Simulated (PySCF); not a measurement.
**How the electrostatic solvation energy scales with the dielectric constant**

System: H₆F₂Si₃ (SMILES F[SiH](F)[SiH2][SiH3]), singlet, at a GFN2-xTB geometry. Level: PBE0/6-31G run with PySCF. Sums are taken with unrounded values, so a last digit can differ.

IEF-PCM at a fixed geometry gives E(solvent) - E(gas) = -5.32 kcal/mol in water (ε = 78.3553). Other solvents: acetonitrile (ε = 35.688), 2-propanol (ε = 19.264).

Task: Estimate the other solvents by scaling with f(ε) = (ε - 1)/(2ε + 1) (Onsager, for a dipole).

Result: f = 0.4905 for water; each estimate is -5.32 × f(ε)/0.4905.
| solvent | f(ε) | estimate (kcal/mol) | IEF-PCM run (kcal/mol) |
|---|---|---|---|
| acetonitrile | 0.4793 | -5.20 | -5.19 |
| 2-propanol | 0.4621 | -5.01 | -5.00 |
The scaling leaves out higher multipoles, the cavity's shape and the solute's polarisation. Cavity and dispersion terms are in neither column.
